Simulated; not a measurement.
Isolated molecules relaxed with PBE0-D4/def2-TZVP; ΔE leaves out vibrations. CBS: MP2 limit from def2 TZ/QZ plus the TZ coupled-cluster correction, frozen cores. Double bonds are as drawn, so ΔE can hold a change between cis and trans. DFT in def2-TZVPP. One conformer a species, not always the lowest.

`BCBC` + `B/C=C/CO` → `B/C=C/B` + `CBCCO`  (redistribution)

Problem. Is it downhill or uphill in electronic energy at CCSD(T)/CBS, and by how much? (Estimate.)

Solution. The program gave: Uphill: ΔE = +5.7 kcal/mol.

Problem. What do these levels give: r2SCAN0-D4, B2PLYP, BLYP, r2SCANh, HF/def2-TZVPP, MP2/def2-QZVPP? (An estimate is asked.)

Solution. The calculation gave: r2SCAN0-D4 7.0, B2PLYP 6.0, BLYP 6.3, r2SCANh 7.2, HF/def2-TZVPP 4.4, MP2/def2-QZVPP 6.2 kcal/mol.

Largest T1 diagnostic among the species: 0.011.

Leaving LDA and LC-ωPBE aside and taking each functional with its dispersion term where it has one, the values, not all of them listed here, spread over 2.0 kcal/mol, from BHLYP-D4 to PBE-D4. LDA lies +1.0 kcal/mol from PBE without D4. In def2-TZVPP, CCSD(T) changes the Hartree–Fock value by +1.4 kcal/mol (the triples alone add +0.3 kcal/mol) and MP2 changes it by +1.9 kcal/mol. From BLYP to BHLYP (50 % exact exchange), in def2-TZVPP and without D4, ΔE moves by −0.8 kcal/mol.

Wall-clock times of runs on species here (10 to 14 atoms): BHLYP-D4/def2-TZVPP single point (4 runs), 2 to 4.6 s each; PBE0-D4/def2-TZVP vibrational analysis (4 runs), 1.9 to 3.3 min each. They ran on 2 to 4 threads of Arm Neoverse V1 or virtual AMD Turin (where recorded). Some hosts were shared, so the times are rough. The program was a development build.
